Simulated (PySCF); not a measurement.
# Ionisation energy of Rn⁸¹⁺ by level of theory

Rn⁸¹⁺ [He] 2s2 2p1 (2P) → Rn⁸²⁺ [He] 2s2 (1S), as a difference of total energies. Computed with PySCF 2.14 in an even-tempered Gaussian basis (18 s from 65 bohr⁻², ratio 2.2; 13 p from 84 bohr⁻², ratio 2.2; 5 d from 310 bohr⁻², ratio 2.4; 5 f from 460 bohr⁻², ratio 2.4; 4 g from 700 bohr⁻², ratio 2.4), with scalar relativity by spin-free X2C-1e. Correlated levels: nothing frozen; virtual orbitals above 40 to 60 times the deepest correlated orbital energy dropped. The calculations carry no spin-orbit coupling.

```
                 method  ionisation energy (eV)
                    UHF                 24763.0
                    LDA                 24749.5
                    PBE                 24765.4
                   PBE0                 24765.0
                 r2SCAN                 24770.0
                 B2PLYP                 24765.9
                  B97-3                 24763.6
    MP2 (all electrons)                 24763.2
SCS-MP2 (all electrons)                 24763.0
```

A first-order spin-orbit estimate (lowest level to lowest level, LS coupling) adds 1765.5 eV.

For this ion Breit and QED terms and the two-electron picture change, all absent here, outweigh the differences among the correlated methods.

First order in ζ underestimates the shift of j = l − 1/2 levels at high Z.

For comparison: 26830 ± 160 eV (theoretical estimate listed by NIST; NIST Atomic Spectra Database, ionization energies).
